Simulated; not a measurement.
Values are calculated unless marked as measured or tabulated.
The promethium ion Pm45+, 16 electrons, occupied as [Ne] 3s2 3p4 (the NIST ground configuration).

Level of theory: Dirac Kohn-Sham, PBE, spin-unpolarised, spherical densities, finite nucleus; open shells fill j = l - 1/2 first; Fermi nuclear charge, rms radius 4.962 fm (a radial shooting solver on a logarithmic mesh with Libxc functionals).

Energy parts (hartree):
| part | energy |
|---|---|
| total | -8154.0554 |
| kinetic | 8949.6816 |
| electron-nucleus | -17994.1502 |
| Hartree | 1021.7878 |
| exchange-correlation | -131.3746 |

Orbitals (lengths in bohr, moments of r in powers of bohr; <r^-3> diverges for s and p1/2):
orbital  occ.  eigenvalue (hartree)      <r^2>  <r^-3>
1s1/2       2             -1759.860  0.0007314       -
2s1/2       2             -371.6464    0.01121       -
2p1/2       2             -358.6451   0.008156       -
2p3/2       4             -337.5839   0.009329    8611
3s1/2       2             -145.0551    0.06446       -
3p1/2       2             -140.2406    0.05860       -
3p3/2       2             -134.9300    0.06349    2250

The highest occupied level is 3p3/2 at -3671.6 eV. Summed over all electrons, <r^2> = 0.4506 bohr^2, which gives a Langevin (diamagnetic) susceptibility term of -0.357 x 10^-6 cm^3/mol. The density falls to 0.001 e/bohr^3 at r = 0.69 bohr. The electron density at the nucleus is 4.937e+05 e/bohr^3. For comparison, the ionisation energy in NIST's Atomic Spectra Database is 3718 eV (theoretical). In exact Kohn-Sham theory the highest level is minus the ionisation energy, but local and semilocal functionals leave it too shallow, through self-interaction and a potential that decays too fast; potentials with the right tail come closer.

Beside tabulated values, note that spin-unpolarised runs miss the spin-polarisation part of the exchange energy of open shells.

Cost: the run behind this took 0.05 s (wall time) on one thread (processor not recorded).
